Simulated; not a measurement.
Values are calculated unless marked as measured or tabulated.
Q: Po V, 80 electrons, occupied as [Hg] (the NIST ground configuration). Code: a radial shooting solver on a logarithmic mesh with Libxc functionals. Model: Dirac Kohn-Sham, PBE, spin-unpolarised, spherical densities, finite nucleus; Fermi nuclear charge, rms radius 5.5628 fm. Some entries of the table are withheld. Estimate them.

| orbital | occ. | eigenvalue (Ry) | r(max) (bohr) | <1/r> (bohr^-1) |
|---|---|---|---|---|
| 1s1/2 | 2 | -6840.994 | 0.009480 | 105.1 |
| 2s1/2 | 2 | -1236.116 | 0.05549 | 26.11 |
| 2p1/2 | 2 | -1188.926 | 0.04041 | (1) |
| 2p3/2 | 4 | -1008.403 | 0.04835 | (2) |
| 3s1/2 | 2 | -302.2522 | 0.1562 | 9.569 |
| 3p1/2 | 2 | (3) | 0.1453 | (4) |
| 3p3/2 | 4 | (5) | 0.1612 | (6) |
| 3d3/2 | 4 | -204.8710 | 0.1250 | 7.927 |
| 3d5/2 | 6 | -196.3054 | 0.1293 | 7.608 |
| 4s1/2 | 2 | -72.59658 | 0.3501 | 4.074 |
| 4p1/2 | 2 | -63.17999 | 0.3472 | 3.965 |
| 4p3/2 | 4 | -53.11774 | 0.3793 | 3.462 |
| 4d3/2 | 4 | (7) | 0.3696 | 3.269 |
| 4d5/2 | 6 | (8) | 0.3793 | 3.157 |
| 4f5/2 | 6 | -15.93902 | 0.3325 | 2.837 |
| 5s1/2 | 2 | -15.57734 | 0.7542 | 1.719 |
| 4f7/2 | 8 | -15.49946 | 0.3369 | 2.794 |
| 5p1/2 | 2 | -12.25724 | 0.7868 | 1.600 |
| 5p3/2 | 4 | -10.25944 | 0.8619 | 1.416 |
| 5d3/2 | 4 | -5.55197 | 0.9798 | 1.156 |
| 5d5/2 | 6 | -5.29285 | 1.008 | 1.116 |
| 6s1/2 | 2 | -3.95314 | 1.722 | 0.6892 |

A: 
(1) 2p1/2 <1/r> (bohr^-1): 26.08
(2) 2p3/2 <1/r> (bohr^-1): 20.52
(3) 3p1/2 eigenvalue (Ry): -280.7591
(4) 3p1/2 <1/r> (bohr^-1): 9.483
(5) 3p3/2 eigenvalue (Ry): -240.2015
(6) 3p3/2 <1/r> (bohr^-1): 8.026
(7) 4d3/2 eigenvalue (Ry): -37.77260
(8) 4d5/2 eigenvalue (Ry): -35.89452

The calculation behind this took 0.17 s on one thread (processor not recorded).
